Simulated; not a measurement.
Species: WO2, charge 0, multiplicity 3. 
Coordinates optimised at B3LYP-D3(BJ)/def2-TZVP:
```
W
O 1 1.7151
O 1 1.7151 2 113.29
```
Charge 0, spin multiplicity 3. The triplet was imposed and is not compared with the singlet here: the values are for the triplet at its own geometry and should not be read as the electron affinity of ground-state WO2.

Property: vertical electron affinity (to the doublet state of charge -1; a negative value means that the extra electron is unbound and the number depends on the basis; each state is the SCF solution reached for its spin; the UHF <S^2> is 1.51 for the doublet (pure: 0.75); for the doublet T1 is 0.055), in eV. Cores are frozen in MP2, double hybrids, RPA and coupled cluster. Open shells: UHF or UKS. Spin-orbit coupling is left out. The frozen core is the preceding noble-gas configuration, with the filled d and f shells of earlier blocks. Past Kr the def2 sets carry scalar-relativistic core potentials. Rows without aug- sets lack part of the diffuse shells that anions need, so they hang on the basis. CBS(X,Y): correlation extrapolated as X^-3; Hartree-Fock from the larger set. The bracket is a focal-point correction in the basis named.

```
level                                                          program  vertical electron affinity (eV)
-------------------------------------------------------------  -------  -------------------------------
HF/def2-SVPD                                                   unnamed                             1.40
SVWN5/def2-TZVPD                                               unnamed                             2.27
r2SCAN/def2-TZVPD                                              unnamed                             1.87
CAM-B3LYP/def2-TZVPD                                           unnamed                             2.18
wB97X-V/def2-TZVPD                                             unnamed                             2.12
RI-MP2/CBS(def2-TZVPPD,def2-QZVPPD)                            unnamed                             1.68
SCS-MP2/def2-SVPD                                              unnamed                             1.62
CCSD(T)/def2-TZVPPD                                            unnamed                             1.94
RI-MP2/CBS(def2-TZVPPD,def2-QZVPPD)+[CCSD(T)-MP2]/def2-TZVPPD  unnamed                             2.04
```
